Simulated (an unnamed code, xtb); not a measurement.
## Relative energy of two structures of CH2AlGe

Structure I: `[CH]1=[Ge][AlH]1`, a doublet. Structure II: a doublet given by its coordinates. Both are isolated molecules in the gas phase, relaxed with B3LYP-D3(BJ)/def2-SVP.

I (Å):

```yaml
atoms:
  - { symbol: C, position_ang: [-1.4690, -0.7991, 1.1853] }
  - { symbol: Al, position_ang: [-2.0568, 0.9895, 1.2238] }
  - { symbol: Ge, position_ang: [-0.8621, -0.4498, 2.9017] }
  - { symbol: H, position_ang: [-1.4964, -1.6230, 0.4613] }
  - { symbol: H, position_ang: [-2.7616, 2.2265, 0.5436] }
```

II (Å):

```xyz
5

C     0.6934    0.0545   -0.8787
Al    0.0212   -0.5432    0.8167
Ge   -0.4212    1.4047   -1.3367
H    -1.2647    0.1914    1.4373
H     1.5664   -0.4040   -1.3564
```

Close contacts (Å): C1–Al2 1.92, C1–Ge3 1.81, Al2–Ge3 2.94, C1–H5 1.10, Al2–H4 1.61.

Estimate E(II) − E(I) at the level CCSD(T)/def2-SVP.

Calculated at CCSD(T)/def2-SVP: E(II) − E(I) = +0.153 eV, so structure I lies lower.

The same difference at several levels:

```json
{"level": "B3LYP-D3(BJ)/def2-SVP", "geometry": "B3LYP-D3(BJ)/def2-SVP", "E(II) − E(I) (eV)": "+0.109", "departure from the last row (eV)": "−0.045", "job, with rough time for the two": "optimisation, 75 s"}
{"level": "HF/def2-SVP", "geometry": "B3LYP-D3(BJ)/def2-SVP", "E(II) − E(I) (eV)": "+0.006", "departure from the last row (eV)": "−0.147", "job, with rough time for the two": "part of the CCSD(T) run"}
{"level": "MP2/def2-SVP", "geometry": "B3LYP-D3(BJ)/def2-SVP", "E(II) − E(I) (eV)": "+0.224", "departure from the last row (eV)": "+0.071", "job, with rough time for the two": "part of the CCSD(T) run"}
{"level": "CCSD(T)/def2-SVP", "geometry": "B3LYP-D3(BJ)/def2-SVP", "E(II) − E(I) (eV)": "+0.153", "departure from the last row (eV)": "", "job, with rough time for the two": "single point, 36 s"}
```

HF/def2-SVP finds them nearly level. The largest departure from CCSD(T)/def2-SVP is that of HF/def2-SVP, 0.147 eV. Levels run at GFN2-xTB geometries aren't shown.

With harmonic frequencies from B3LYP-D3(BJ)/def2-SVP (ideal gas, rigid rotor, one conformer each, 298.15 K, 1 atm): the zero-point term adds −0.017 eV; ΔH is +0.142 and ΔG +0.122 eV.

Open shells are spin-unrestricted, with notable spin contamination under HF/def2-SVP, MP2/def2-SVP, CCSD(T)/def2-SVP. The correlated steps freeze 15 core orbitals; the filled d shell of Ge is correlated, in a basis made for valence electrons. Programs: unnamed code; the last row on 1 thread of Arm Neoverse V2 on a shared host.

Run times: on one thread of Arm Neoverse V2. The machines were shared, and the unnamed code was a development build.
